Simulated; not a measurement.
Reactions of `O[SiH2][CH2][GeH2][OH]`.

Gas-phase electronic energies from the program, PBE0-D4/def2-TZVP geometries. CBS: MP2 limit from def2 TZ/QZ plus the TZ coupled-cluster correction, frozen cores. This one scheme is used for every species. DFT in def2-TZVPP. B3LYP here is the variant with VWN-RPA as its local correlation; programs differ in this. For Ge outer-core shells are correlated without core-valence functions, which leaves a few kJ/mol of doubt a bond. Scalar relativity is left out up to krypton. One conformer a species, not always the lowest.

| reaction | B3LYP-D4 (eV) | PBE0-D4 (eV) | B2PLYP (eV) | CCSD(T)/CBS(def2) (eV) |
| --- | --- | --- | --- | --- |
| `O[SiH2][CH2][GeH2][OH]` + `[SiH3]BCl` → `[OH][GeH2][CH2][SiH3]` + `OB([SiH3])Cl` | -0.38 | -0.42 | -0.37 | -0.34 |
| `O[SiH2][CH2][GeH2][OH]` + `F[SiH2]O[SiH3]` → `O[SiH2]O[SiH2]F` + `[OH][GeH2][CH2][SiH3]` | 0.02 | 0.00 | -0.01 | -0.01 |
| `O[SiH2][CH2][GeH2][OH]` + CH₃SH → `C[S][GeH2][OH]` + `C[SiH2]O` | -0.39 | -0.39 | -0.40 | -0.34 |
| `O[SiH2][CH2][GeH2][OH]` + `O=CO[SiH2][SiH3]` → `O=CO[SiH2][SiH2]O` + `[OH][GeH2][CH2][SiH3]` | 0.20 | 0.20 | 0.21 | 0.22 |
| `O[SiH2][CH2][GeH2][OH]` + HCl → `[OH][GeH2][CH2]Cl` + `O[SiH3]` | 1.05 | 1.09 | 1.02 | 1.09 |

Largest T1 diagnostic: 0.016, for `O=CO[SiH2][SiH3]`.

Wall times of runs on species here: PBE0-D4/def2-TZVP vibrational analysis (10 runs), 1.5 s to 2.7 min each. They ran on 2 to 4 threads of various AMD EPYC, Arm Neoverse and Intel Xeon processors (where recorded). Some shared hosts; development build.
